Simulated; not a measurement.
Isolated molecules relaxed with PBE0-D4/def2-TZVP; ΔE leaves out vibrations. CCSD(T)/CBS is the MP2 limit (def2-TZVPP, def2-QZVPP) plus CCSD(T) − MP2 in def2-TZVPP, frozen cores. This one scheme is used for every species. Functionals use def2-TZVPP. Each species was taken in one conformer, which may not be the lowest.

Consider the ligand exchange at the Si–N bond: `BN([SiH3])[SiH2]C` + `BS` → `BS[SiH2]C` + `BN[SiH3]`.

Is it downhill or uphill in electronic energy at CCSD(T)/CBS, and by how much? (Best estimate.)

The program gave: Downhill: ΔE = -0.06 eV.

What do these levels give: LDA (SPW92), PBE-D4, revPBE-D4, BLYP-D4, B2PLYP, PBE-QIDH, PBE0, HF/def2-SVP, MP2/def2-SVP, HF/def2-TZVPP, CCSD/def2-TZVPP, MP2/CBS(def2)? (Estimate.)

Computed: LDA (SPW92) -0.10, PBE-D4 -0.14, revPBE-D4 -0.12, BLYP-D4 -0.06, B2PLYP -0.09, PBE-QIDH -0.10, PBE0 -0.16, HF/def2-SVP -0.08, MP2/def2-SVP -0.04, HF/def2-TZVPP -0.07, CCSD/def2-TZVPP -0.03, MP2/CBS(def2) -0.08 eV.

Largest T1 diagnostic among the species: 0.015.

At CCSD(T), def2-SVP lies +0.05 eV from the extrapolated value and def2-TZVPP +0.03 eV. Leaving LDA and LC-ωPBE aside and taking each functional with its dispersion term where it has one, the values, not all of them listed here, spread over 0.11 eV, from PBE-D4 to BHLYP-D4. LDA lies +0.08 eV from PBE without D4.

Wall times of runs on species here: PBE0-D4/def2-TZVP vibrational analysis (4 runs), 8 s to 2.4 min each. They ran on 2 to 4 threads of various AMD EPYC, Arm Neoverse and Intel Xeon processors, plus one NVIDIA H100 GPU for one of the runs. Shared hosts and GPUs; development build.
